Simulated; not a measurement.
Reactions of `[CH3][SnH]([OH])[SH]`.

Computed with an electronic-structure code on PBE0-D4/def2-TZVP structures; ΔE is electronic, products minus reactants. CCSD(T)/CBS is the MP2 limit (def2-TZVPP, def2-QZVPP) plus CCSD(T) − MP2 in def2-TZVPP, frozen cores. This one scheme is used for every species. Functionals use def2-TZVPP. B3LYP here is the variant with VWN-RPA as its local correlation; programs differ in this. def2 core potentials past Kr. For Ga, Se, Sn outer-core shells are correlated without core-valence functions, which leaves a few kJ/mol of doubt a bond. Scalar relativity is left out up to krypton. One conformer a species, not always the lowest.

```tsv
reaction	B3LYP-D4 (kcal/mol)	PBE0-D4 (kcal/mol)	PBE-D4 (kcal/mol)
`[CH3][SnH]([OH])[SH]` → `C[O][SnH2][SH]`	22.6	23.5	23.3
`[CH3][SnH]([OH])[SH]` + NH₃ → `[NH2][SnH]([OH])[SH]` + CH₄	-3.8	-2.8	-3.2
`[CH3][SnH]([OH])[SH]` + `C=N` → `C=[N][SnH]([CH3])[OH]` + H₂S	16.6	18.0	17.2
`[CH3][SnH]([OH])[SH]` + `[OH][GaH][SeH]` → `C[O][GaH][SeH]` + `[OH][SnH2][SH]`	21.3	22.3	22.1
`[CH3][SnH]([OH])[SH]` + `[SH][Al]1[CH2][SiH2]1` → `[OH][SnH2][SH]` + `C[SiH]1[CH2][Al]1[SH]`	-1.0	-1.7	-1.5
`[CH3][SnH]([OH])[SH]` + H–F → `[CH3][SnH]([F])[SH]` + H₂O	-9.8	-9.1	-9.4
`[CH3][SnH]([OH])[SH]` + `C[SiH2][SiH](F)F` → `[CH3][SnH]([F])[SH]` + `C[SiH2][SiH](O)F`	-0.2	-0.1	-0.2
```

Task: Give the CCSD(T)/CBS values in the same order. (Best estimate.)

Result: The calculation gave: 25.3, -2.9, 16.6, 24.6, 0.2, -8.5, 0.9 kcal/mol.

Largest T1 diagnostic: 0.014, for `C=[N][SnH]([CH3])[OH]`.

Wall times of runs on species here (2 to 12 atoms): PBE-D4/def2-TZVPP single point (18 runs), 0.2 to 4.6 s each; PBE0-D4/def2-TZVP vibrational analysis (16 runs), 0.8 s to 4.6 min each. They ran on 2 to 4 threads of various AMD EPYC, Arm Neoverse and Intel Xeon processors (where recorded). Some hosts were shared with other jobs. The program was a development build.
